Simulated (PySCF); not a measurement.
Method: PySCF 2.14.0, delta-SCF UKS SCAN, pcX-2 on the ionised atom, pcseg-1 elsewhere, spin-free X2C. Geometries: PBE0-D3(BJ)/def2-SVP; isolated species, one conformer each. Values against the vacuum level.

Question: Order these sites by rising C 1s binding energy.
A. C2 in `[BH2:1]/[CH:2]=[CH:3]/[CH:4]=[CH2:5]`
B. C2 in `[CH:1]#[C:2][GeH2:3][PH2:4]`
C. C5 in `[O:1]=[S:2](=[O:3])([OH:4])[c:5]1[cH:6][cH:7][cH:8][o:9]1`
D. C4 in `[H]/[N:5]=[CH:4]/[C@H:2]([CH3:1])[O-:3]`

Answer: D (286.16 eV), A (289.69 eV), B (290.24 eV), C (292.60 eV).

From the lowest up, the atoms are bonded to: N (double bond), C and H in a species of charge -1 (286.16); C (double bond), H and B (289.69); C (triple bond) and Ge (290.24); O (aromatic in the SMILES), S and C (aromatic in the SMILES) (292.60).

2 of these hole states are spin-contaminated (⟨S²⟩ up to 0.87, against 0.75; counted from 0.85) and less certain. The basis sets have no added diffuse functions, a weakness for anions.

Time and hardware: 4 timed runs behind this (inputs of 9 to 13 atoms) needed 23 s to 2.5 min of wall time each, on one thread (processor not recorded).
